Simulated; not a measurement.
Born–Oppenheimer molecular dynamics of F₄GeH₃P (9 atoms, charge 0, multiplicity 1). It starts at the highest image of a converged band. Of that band: The profile has 2 maxima (images 3, 5) with wells between them (image 4): this band takes more than one step, which may be the mechanism or a detour left from its start path. A structure lower than the first end lies on the path between it and the top, so the climb from that side starts below the end, which may itself be a saddle point or a shallow side well. Neighbouring images differ by up to 1.6 eV, so the band resolves the path poorly. A vibrational analysis at the climbing image gives one clearly imaginary mode, 875i cm⁻¹: a first-order saddle point.

All numbers below come from RKS BLYP-D4/def2-SVP.

| Quantity | Value |
| --- | --- |
| ensemble | NVE (velocity Verlet) |
| time step | 0.5 fs |
| steps asked | 200 |
| starting velocities drawn for | 300 K |
| seed | 2448 |

Frames 5 fs apart, positions in Å, forces in eV/Å.

Velocities at 10 fs (Å/ps):

```
Ge -0.05 -1.56 -1.47
F -3.69 -1.66 4.27
F 0.52 5.11 1.61
F 1.22 -1.48 -0.48
F -0.59 -1.05 -3.62
P 1.18 2.37 2.45
H 9.07 7.27 0.27
H -2.94 2.62 0.68
H 9.25 12.55 -3.73
```

```xyz
9
Properties=species:S:1:pos:R:3:forces:R:3 time_fs=10 energy_less_start_eV=0.131 T=155
Ge -0.280 -0.120 0.055 -1.66 -0.64 0.12
F -0.046 0.964 1.717 0.43 0.19 0.42
F 1.381 -0.491 0.126 1.10 -0.34 0.03
F -0.542 1.199 -1.018 -0.05 0.53 -0.39
F -0.892 -1.547 -0.834 0.29 0.38 0.23
P -2.538 -0.254 1.639 0.22 -0.54 -0.37
H -2.953 0.068 0.298 0.01 0.11 0.18
H -2.155 -1.594 1.329 -0.32 -0.22 0.10
H -1.042 0.461 2.054 -0.01 0.53 -0.34
9
Properties=species:S:1:pos:R:3:forces:R:3 time_fs=15 energy_less_start_eV=0.064 T=230
Ge -0.283 -0.129 0.048 -1.88 -1.09 -0.09
F -0.061 0.959 1.742 1.21 0.92 0.54
F 1.391 -0.467 0.135 0.90 -0.26 0.05
F -0.536 1.195 -1.022 0.00 0.57 -0.36
F -0.893 -1.550 -0.851 0.35 0.33 0.17
P -2.531 -0.244 1.649 0.29 -0.54 -0.60
H -2.916 0.112 0.318 -0.28 -0.02 0.00
H -2.209 -1.607 1.343 -0.33 -0.09 0.06
H -0.997 0.578 2.013 -0.26 0.18 0.23
9
Properties=species:S:1:pos:R:3:forces:R:3 time_fs=20 energy_less_start_eV=-0.046 T=351
Ge -0.293 -0.142 0.040 -1.39 -0.93 0.09
F -0.060 0.964 1.773 1.26 1.11 0.53
F 1.411 -0.447 0.143 0.19 -0.13 0.03
F -0.530 1.198 -1.032 0.03 0.36 -0.16
F -0.889 -1.548 -0.865 0.31 0.12 0.01
P -2.522 -0.238 1.655 0.29 -0.47 -0.86
H -2.941 0.153 0.343 -0.38 -0.11 0.02
H -2.339 -1.638 1.372 -0.21 0.13 0.05
H -1.016 0.739 2.018 -0.10 -0.08 0.29
9
Properties=species:S:1:pos:R:3:forces:R:3 time_fs=25 energy_less_start_eV=-0.173 T=491
Ge -0.306 -0.157 0.033 -0.78 -0.35 0.36
F -0.046 0.983 1.811 0.06 0.95 0.75
F 1.434 -0.428 0.153 -0.62 -0.03 0.00
F -0.524 1.206 -1.043 0.06 0.01 0.13
F -0.882 -1.546 -0.880 0.22 -0.21 -0.24
P -2.511 -0.236 1.653 0.34 -0.12 -1.17
H -3.051 0.168 0.378 -0.24 -0.14 0.25
H -2.519 -1.647 1.413 -0.05 0.01 0.04
H -1.030 0.882 2.081 1.01 -0.13 -0.11
9
Properties=species:S:1:pos:R:3:forces:R:3 time_fs=30 energy_less_start_eV=-0.320 T=654
Ge -0.323 -0.174 0.027 -0.51 0.05 0.25
F -0.025 1.014 1.857 2.35 1.02 0.10
F 1.449 -0.410 0.162 -1.21 0.04 0.02
F -0.517 1.214 -1.053 0.10 -0.30 0.40
F -0.872 -1.546 -0.897 0.17 -0.52 -0.49
P -2.497 -0.235 1.644 0.46 -0.31 -1.04
H -3.219 0.152 0.463 -0.09 -0.01 0.09
H -2.712 -1.648 1.462 0.10 0.12 0.03
H -0.910 0.998 2.151 -1.37 -0.09 0.64
9
Properties=species:S:1:pos:R:3:forces:R:3 time_fs=35 energy_less_start_eV=-0.411 T=754
Ge -0.341 -0.190 0.022 -0.20 0.62 0.26
F 0.015 1.058 1.908 -0.71 0.72 0.94
F 1.449 -0.392 0.172 -1.51 -0.01 0.03
F -0.509 1.218 -1.057 0.07 -0.55 0.58
F -0.860 -1.552 -0.921 0.14 -0.65 -0.58
P -2.479 -0.236 1.625 0.26 -0.17 -0.86
H -3.404 0.135 0.575 0.29 0.13 0.09
H -2.877 -1.622 1.521 0.38 0.09 0.07
H -0.905 1.085 2.295 1.29 -0.19 -0.53
9
Properties=species:S:1:pos:R:3:forces:R:3 time_fs=40 energy_less_start_eV=-0.463 T=812
Ge -0.360 -0.205 0.017 -0.22 0.62 -0.09
F 0.054 1.111 1.967 1.75 0.40 -0.43
F 1.430 -0.374 0.182 -1.47 -0.07 0.10
F -0.500 1.215 -1.054 0.01 -0.59 0.62
F -0.846 -1.567 -0.952 0.20 -0.51 -0.47
P -2.460 -0.239 1.601 0.22 0.28 -0.12
H -3.525 0.147 0.701 0.46 0.16 -0.20
H -2.956 -1.583 1.592 0.45 -0.26 -0.11
H -0.765 1.138 2.393 -1.39 -0.03 0.72
9
Properties=species:S:1:pos:R:3:forces:R:3 time_fs=45 energy_less_start_eV=-0.556 T=915
Ge -0.380 -0.217 0.013 -0.45 0.42 -0.28
F 0.104 1.170 2.027 -0.94 0.24 0.80
F 1.393 -0.357 0.193 -1.13 -0.18 0.18
F -0.490 1.205 -1.044 -0.09 -0.45 0.50
F -0.829 -1.587 -0.988 0.27 -0.18 -0.19
P -2.439 -0.239 1.576 0.59 0.29 0.57
H -3.545 0.195 0.778 0.28 0.08 -0.51
H -2.929 -1.591 1.639 0.42 -0.08 -0.28
H -0.735 1.173 2.537 1.04 -0.14 -0.78
9
Properties=species:S:1:pos:R:3:forces:R:3 time_fs=50 energy_less_start_eV=-0.730 T=1107
Ge -0.401 -0.229 0.007 -0.94 -0.09 -0.46
F 0.152 1.232 2.092 0.77 0.17 -0.40
F 1.341 -0.342 0.207 -0.46 -0.29 0.31
F -0.482 1.190 -1.028 -0.20 -0.10 0.21
F -0.809 -1.610 -1.027 0.31 0.20 0.13
P -2.413 -0.238 1.555 0.78 0.41 0.68
H -3.491 0.257 0.740 0.33 -0.24 -0.42
H -2.806 -1.621 1.618 0.17 0.06 -0.44
H -0.623 1.175 2.606 -0.75 -0.11 0.39
9
Properties=species:S:1:pos:R:3:forces:R:3 time_fs=55 energy_less_start_eV=-0.916 T=1312
Ge -0.426 -0.240 0.000 -1.35 -0.52 -0.43
F 0.203 1.295 2.155 -0.47 -0.03 0.35
F 1.284 -0.330 0.224 0.37 -0.41 0.46
F -0.477 1.173 -1.009 -0.32 0.34 -0.17
F -0.785 -1.630 -1.065 0.26 0.49 0.39
P -2.381 -0.233 1.538 0.92 0.41 0.33
H -3.363 0.264 0.604 0.26 -0.37 -0.20
H -2.643 -1.642 1.497 -0.10 0.03 -0.37
H -0.580 1.163 2.690 0.42 0.06 -0.36
9
Properties=species:S:1:pos:R:3:forces:R:3 time_fs=60 energy_less_start_eV=-1.027 T=1435
Ge -0.454 -0.254 -0.009 -1.31 -0.72 -0.38
F 0.252 1.359 2.220 -0.48 -0.10 0.30
F 1.232 -0.324 0.248 1.02 -0.49 0.59
F -0.475 1.161 -0.992 -0.41 0.69 -0.50
F -0.758 -1.644 -1.097 0.13 0.61 0.52
P -2.342 -0.225 1.524 0.70 -0.27 -0.34
H -3.175 0.192 0.421 0.06 -0.13 0.05
H -2.498 -1.649 1.295 -0.15 0.26 0.02
H -0.516 1.145 2.742 0.42 0.16 -0.27
9
Properties=species:S:1:pos:R:3:forces:R:3 time_fs=65 energy_less_start_eV=-0.936 T=1334
Ge -0.487 -0.269 -0.018 -0.53 -0.52 -0.38
F 0.299 1.422 2.286 0.78 0.33 -0.61
F 1.192 -0.324 0.278 1.11 -0.50 0.63
F -0.478 1.157 -0.981 -0.45 0.74 -0.61
F -0.729 -1.651 -1.123 -0.03 0.54 0.49
P -2.298 -0.219 1.508 0.30 -0.54 -1.06
H -2.971 0.091 0.254 -0.17 0.25 0.41
H -2.389 -1.606 1.098 -0.18 -0.03 0.47
H -0.427 1.152 2.782 -0.83 -0.26 0.66
```

Of the whole run (100 fs, mean temperature of the second half 1214 K): The conserved energy stayed within 0.083 meV per atom of its start (net change 0.032 meV per atom), so the integration is sound. The kinetic energy rose, since the run started high on the potential surface and went downhill. It ends in pieces (F3GeH2P + FH), so much of that is their flight and rotation, not heat. A run of 0.1 ps of so small a system gives no equilibrium averages. The orbitals stay closed-shell, which can raise the energy where a bond breaks towards radicals; this wasn't checked here.

Run time: 4.3 min on 4 threads of Arm Neoverse V2, with other jobs on the host, peak memory 0.18 GiB.
